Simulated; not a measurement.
closo-1,6-C2B4 (C2H6B4), relaxed as a singlet with RKS PBE0-D4/def2-SVP, starting from the GFN2-xTB geometry. Force threshold 0.02 eV/Å.

Start:

```xyz
12

B    -0.146   -1.067   -0.529
B     0.733    0.340   -0.886
B    -0.734   -0.341    0.886
B     0.144    1.066    0.531
C     0.859   -0.394    0.559
C    -0.859    0.395   -0.560
H     1.702   -0.781    1.108
H    -0.285   -2.100   -1.043
H     1.444    0.671   -1.744
H    -1.701    0.782   -1.109
H    -1.445   -0.671    1.744
H     0.286    2.100    1.043
```

Q: Estimate the energy that the relaxation releases and the steps that it takes.

A: 0.07 eV, in 3 steps; 3.3 s on 4 threads of Arm Neoverse V2 on a shared host. No frequencies were taken in this run, so the end may be a saddle point.

Q: Does the start keep its bonding and symmetry?

A: By distances, no bond broke or formed. The bond that changes most is B3–H11, from 1.16 to 1.19 Å (atoms count from 1). Point group D4h at the start, D4h at the end, both within 0.05 Å.

Q: Predict the relaxed structure.

A: 
Cartesian coordinates in Å:
```
B -0.146 -1.074 -0.533
B 0.739 0.343 -0.892
B -0.739 -0.343 0.892
B 0.146 1.074 0.534
C 0.846 -0.388 0.551
C -0.845 0.389 -0.551
H 1.697 -0.779 1.105
H -0.290 -2.134 -1.060
H 1.468 0.681 -1.772
H -1.696 0.779 -1.105
H -1.468 -0.681 1.773
H 0.290 2.134 1.060
```
Bond lengths: 8 × B–C 1.62 Å; 4 × B–B 1.71 Å; 4 × B–H 1.19 Å; 2 × C–H 1.09 Å.
